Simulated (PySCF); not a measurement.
H₆Al₂O₂, singlet, geometry from GFN2-xTB (such geometries of metal compounds can be far from the true shape); MP2/pc-1 run with PySCF.

The PySCF input:
```python
from pyscf import gto, scf, mp

mol = gto.Mole()
mol.atom = '''
    Al    1.36847946    0.15965929    0.00308650
    Al   -1.36847946   -0.15965929   -0.00308650
    O    -0.14081808    1.20708910   -0.00529499
    H    -0.25165723    2.15719961   -0.00946273
    H     2.06409913    0.24681461    1.37200260
    H     2.07156492    0.23568967   -1.36267493
    O     0.14081808   -1.20708910    0.00529499
    H     0.25165723   -2.15719961    0.00946273
    H    -2.07156492   -0.23568967    1.36267493
    H    -2.06409913   -0.24681461   -1.37200260
'''
mol.basis = 'pc-1'
mol.verbose = 4
mol.build()

mf = scf.RHF(mol)
mf.kernel()

pt = mp.MP2(mf, frozen=12)
pt.kernel()
print('E(MP2) = %.10f' % pt.e_tot)
mf.analyze()
```

What the program printed (banner, timings and long lists left out):

```
PySCF version 2.14.0

[INPUT] verbose = 4
[INPUT] num. atoms = 10
[INPUT] num. electrons = 48
[INPUT] charge = 0
[INPUT] spin (= nelec alpha-beta = 2S) = 0
[INPUT] symmetry False subgroup None
[INPUT] Mole.unit = angstrom
[INPUT] Symbol           X                Y                Z      unit          X                Y                Z       unit  Magmom
[INPUT]  1 Al     1.368479460000   0.159659290000   0.003086500000 AA    2.586051386493   0.301712331343   0.005832639683 Bohr   0.0
[INPUT]  2 Al    -1.368479460000  -0.159659290000  -0.003086500000 AA   -2.586051386493  -0.301712331343  -0.005832639683 Bohr   0.0
[INPUT]  3 O     -0.140818080000   1.207089100000  -0.005294990000 AA   -0.266107604587   2.281067806948  -0.010006080932 Bohr   0.0
[INPUT]  4 H     -0.251657230000   2.157199610000  -0.009462730000 AA   -0.475563241967   4.076516458919  -0.017881968091 Bohr   0.0
[INPUT]  5 H      2.064099130000   0.246814610000   1.372002600000 AA    3.900582049653   0.466412016441   2.592709156191 Bohr   0.0
[INPUT]  6 H      2.071564920000   0.235689670000  -1.362674930000 AA    3.914690348057   0.445388926689  -2.575082414511 Bohr   0.0
[INPUT]  7 O      0.140818080000  -1.207089100000   0.005294990000 AA    0.266107604587  -2.281067806948   0.010006080932 Bohr   0.0
[INPUT]  8 H      0.251657230000  -2.157199610000   0.009462730000 AA    0.475563241967  -4.076516458919   0.017881968091 Bohr   0.0
[INPUT]  9 H     -2.071564920000  -0.235689670000   1.362674930000 AA   -3.914690348057  -0.445388926689   2.575082414511 Bohr   0.0
[INPUT] 10 H     -2.064099130000  -0.246814610000  -1.372002600000 AA   -3.900582049653  -0.466412016441  -2.592709156191 Bohr   0.0

nuclear repulsion = 228.029195344015
number of shells = 24
number of NR pGTOs = 170
number of NR cGTOs = 94
basis = pc-1
ecp = {}

******** <class 'pyscf.scf.hf.RHF'> ********
method = RHF
initial guess = minao
damping factor = 0
level_shift factor = 0
DIIS = <class 'pyscf.scf.diis.CDIIS'>
diis_start_cycle = 1
diis_space = 8
diis_damp = 0
SCF conv_tol = 1e-09
SCF conv_tol_grad = None
SCF max_cycles = 50
direct_scf = True
direct_scf_tol = 1e-13
Set gradient conv threshold to 3.16228e-05
Initial guess from minao.
init E= -637.218089182739
  HOMO = -0.327792752608961  LUMO = 0.0260312823093587  gap/eV = 9.62804
cycle= 1 E= -637.080618603841  delta_E= 0.137  |g|= 0.563  |ddm|=  2.5
  HOMO = -0.39263490097894  LUMO = 0.0911350925137873  gap/eV = 13.16405
cycle= 2 E= -637.141564794856  delta_E= -0.0609  |g|= 0.303  |ddm|= 0.589
  HOMO = -0.406017615995894  LUMO = 0.085213327506966  gap/eV = 13.36707
cycle= 3 E= -637.158894562057  delta_E= -0.0173  |g|= 0.0544  |ddm|= 0.232
  HOMO = -0.404909231534645  LUMO = 0.0884971214148305  gap/eV = 13.42627
cycle= 4 E= -637.159832022044  delta_E= -0.000937  |g|= 0.0051  |ddm|= 0.078
  HOMO = -0.404570011382995  LUMO = 0.0886273366480945  gap/eV = 13.42058
cycle= 5 E= -637.159843667505  delta_E= -1.16e-05  |g|= 0.000998  |ddm|= 0.00958
  HOMO = -0.404715151587391  LUMO = 0.0885463523290113  gap/eV = 13.42233
cycle= 6 E= -637.159844199963  delta_E= -5.32e-07  |g|= 0.000166  |ddm|= 0.00249
  HOMO = -0.404713321643217  LUMO = 0.0885488768963887  gap/eV = 13.42235
cycle= 7 E= -637.159844214452  delta_E= -1.45e-08  |g|= 3.41e-05  |ddm|= 0.000355
  HOMO = -0.404715807129594  LUMO = 0.0885483865397592  gap/eV = 13.42240
cycle= 8 E= -637.159844215066  delta_E= -6.14e-10  |g|= 5.85e-06  |ddm|= 7.7e-05
  HOMO = -0.404715705770625  LUMO = 0.0885484833288586  gap/eV = 13.42240
Extra cycle  E= -637.159844215093  delta_E= -2.64e-11  |g|= 2.24e-06  |ddm|= 1.1e-05
converged SCF energy = -637.159844215093

******** <class 'pyscf.mp.mp2.RMP2'> ********
nocc = 12, nmo = 82
frozen orbitals 12
E(RMP2) = -637.677687901167  E_corr = -0.517843686073912
E(SCS-RMP2) = -637.677596243886  E_corr = -0.51775202879282
E_corr(same-spin) = -0.11960814749524
E_corr(oppo-spin) = -0.398235538578672
E(MP2) = -637.6776879012
**** SCF Summaries ****
Total Energy =                        -637.159844215092789
Nuclear Repulsion Energy =             228.029195344014795
One-electron Energy =                -1339.531529108544873
Two-electron Energy =                  474.342489549437346
Two-electron Coulomb Energy =          529.500749781881950
DFT Exchange-Correlation Energy =      -55.158260232444604
HOMO-LUMO gap [eV] =                    13.422402259428335
**** MO energy ****
MO #1   energy= -58.4230701648472  occ= 2
MO #2   energy= -58.4230657795218  occ= 2
MO #3   energy= -20.5816070555108  occ= 2
MO #4   energy= -20.5816031058484  occ= 2
MO #5   energy= -4.87022467619221  occ= 2
MO #6   energy= -4.87018325209353  occ= 2
MO #7   energy= -3.19068568339398  occ= 2
MO #8   energy= -3.19016669270736  occ= 2
MO #9   energy= -3.18974303937176  occ= 2
MO #10  energy= -3.18967810805764  occ= 2
MO #11  energy= -3.18730104482943  occ= 2
MO #12  energy= -3.18725741329829  occ= 2
MO #13  energy= -1.39703168892156  occ= 2
MO #14  energy= -1.369302826155    occ= 2
MO #15  energy= -0.816908820748024 occ= 2
MO #16  energy= -0.708714501007994 occ= 2
MO #17  energy= -0.67143788625025  occ= 2
MO #18  energy= -0.617266783556549 occ= 2
MO #19  energy= -0.6020451525509   occ= 2
MO #20  energy= -0.558298740899165 occ= 2
MO #21  energy= -0.504780779255354 occ= 2
MO #22  energy= -0.469204244937506 occ= 2
MO #23  energy= -0.418983727705911 occ= 2
MO #24  energy= -0.404715705770625 occ= 2
MO #25  energy= 0.0885484833288586 occ= 0
MO #26  energy= 0.121742846531973  occ= 0
MO #27  energy= 0.13050628943515   occ= 0
MO #28  energy= 0.142102267652075  occ= 0
MO #29  energy= 0.143099641564438  occ= 0
MO #30  energy= 0.192139370428707  occ= 0
MO #31  energy= 0.212958240999447  occ= 0
MO #32  energy= 0.241173797071497  occ= 0
 ** Mulliken pop on meta-lowdin orthogonal AOs  **
 ** Mulliken pop  **
 ** Mulliken atomic charges  **
charge of    0Al =      0.84963
charge of    1Al =      0.84963
charge of    2O =     -0.77901
charge of    3H =      0.36663
charge of    4H =     -0.21862
charge of    5H =     -0.21862
charge of    6O =     -0.77901
charge of    7H =      0.36663
charge of    8H =     -0.21862
charge of    9H =     -0.21862
Dipole moment(X, Y, Z, Debye):  0.00000,  0.00000,  0.00000
```
